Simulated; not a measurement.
Task: The table gives one normalised radial function P(r) = r R(r) of Po2+ in [Xe] 4f14 5d10 6s1.5 6p2.5 (r in bohr). Method: non-relativistic Kohn-Sham, PBE, spin-polarised, spherical densities, point nucleus; open shells are filled with parallel spins first (spin-orbit coupling, left out, can overturn this in heavy ions); relativity is left out, which matters for an element this heavy; computed with a radial shooting solver on a logarithmic mesh with Libxc functionals.

r         P
0.002701   0.0481
0.004262   0.0657
0.00667    0.0811
0.01052    0.0832
0.0166     0.0516
0.02599   -0.0267
0.041     -0.1213
0.06469   -0.1072
0.1013     0.0897
0.1598     0.1780
0.2521    -0.1563
0.3945    -0.1939
0.6225     0.3538
0.9821     0.1442
1.537     -0.6553
2.425     -0.7043
3.826     -0.2295
5.989     -0.0206

Which n and l does it have? It may be an empty orbital.

Result: n = 6, l = 0: the number of nodes gives n - l - 1 = 5, the rise at small r (about r^(l+1)) gives l, and the extent must fit the shell. The curve is that of 6s down; the table hardly tells the two spins apart. 6s down: eigenvalue -28.349 eV, 5 radial nodes at r = 0.0229, 0.0851, 0.211, 0.468, 1.06 bohr, <r> = 2.19 bohr, 90 % of the charge inside 3.13 bohr.

Timing: the calculation behind this took 0.24 s of wall time on one thread (processor not recorded).
